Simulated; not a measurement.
Reaction (ligand exchange at the Si–C bond): `NC(N)(O)[SiH3]` + `OCS` → `[SiH3]OCS` + `NC(N)O`

Gas-phase electronic energies from the program, PBE0-D4/def2-TZVP geometries. CCSD(T)/CBS is the MP2 limit (def2-TZVPP, def2-QZVPP) plus CCSD(T) − MP2 in def2-TZVPP, frozen cores. Each species was taken in one conformer, which may not be the lowest.

`NC(N)(O)[SiH3]`:

Z-matrix (Å, degrees):
```
C
N 1 1.443
O 1 1.430 2 103.2
N 1 1.431 2 106.4 3 -121.5
Si 1 1.924 2 112.8 3 118.2
H 2 1.011 1 110.7 3 -179.1
H 2 1.011 1 111.2 3 -56.5
H 3 0.961 1 108.3 2 175.4
H 4 1.016 1 109.4 2 57.3
H 4 1.011 1 112.6 2 179.4
H 5 1.486 1 108.1 2 -60.0
H 5 1.494 1 111.0 2 -179.1
H 5 1.486 1 110.5 2 59.8
```

`OCS`:

```xyz
7

O     0.325   -0.731    0.951
C    -0.168    0.299    0.133
S    -0.812   -0.369   -1.402
H     0.697   -0.332    1.744
H    -1.023    0.815    0.587
H     0.604    1.042   -0.093
H     0.375   -0.725   -1.920
```

`[SiH3]OCS`:

```xyz
10

Si    0.084   -0.482   -1.582
O     0.609   -0.104   -0.065
C    -0.268    0.092    1.009
S     0.603    0.484    2.532
H     1.295   -0.579   -2.426
H    -0.830    0.575   -2.096
H    -0.657   -1.774   -1.575
H    -0.829   -0.822    1.238
H    -0.985    0.889    0.789
H     0.979    1.722    2.174
```

`NC(N)O`:

```xyz
10

N     1.214   -0.414    0.135
C    -0.049    0.247    0.026
N    -1.020   -0.574    0.685
O    -0.554    0.404   -1.292
H     1.960    0.131   -0.274
H     1.162   -1.314   -0.330
H     0.077    1.253    0.466
H    -1.938   -0.156    0.634
H    -0.758   -0.720    1.650
H    -0.093    1.142   -1.700
```

```csv
species,CCSD(T)/CBS(def2) energy (Eh)
`NC(N)(O)[SiH3]`,-516.50561
`OCS`,-513.38917
`[SiH3]OCS`,-803.70247
`NC(N)O`,-226.23774
```

**Question.** Work out ΔE.

**Answer.** ΔE = (-803.70247) + (-226.23774) − (-516.50561) − (-513.38917) = -0.04543 Eh = -119.3 kJ/mol.

Largest T1 diagnostic among the species: 0.012.

The D4 term adds +5.4 kJ/mol with B3LYP and +2.8 kJ/mol with PBE0; it sums over pairs of atoms, weighted by their polarisabilities, and B3LYP, whose exchange is more repulsive, gets the larger term. From PBE to PBE0 (25 % exact exchange), in def2-TZVPP and without D4, ΔE moves by −8.2 kJ/mol. In def2-TZVPP, CCSD(T) changes the Hartree–Fock value by +28.7 kJ/mol (the triples alone add +4.6 kJ/mol) and MP2 changes it by +25.9 kJ/mol.

B3LYP here is the variant with VWN-RPA as its local correlation; programs differ in this.

Wall-clock times of runs on species here (7 to 13 atoms): PBE0-D4/def2-TZVPP single point (4 runs), 1.2 to 3.5 s each on 2 to 4 threads; PBE0-D4/def2-TZVP relaxation (4 runs), 11 to 32 s each on 2 to 4 threads; MP2/def2-QZVPP single point (4 runs), 7.5 to 31 s each on 2 to 4 threads; CCSD(T)/def2-TZVPP single point (4 runs), 12 s to 3.9 min each on 2 to 4 threads; PBE0-D4/def2-TZVP vibrational analysis (3 runs), 35 to 97 s each on 2 threads. They ran on various AMD EPYC, Arm Neoverse and Intel Xeon processors. The hosts were shared, and the program was a development build.
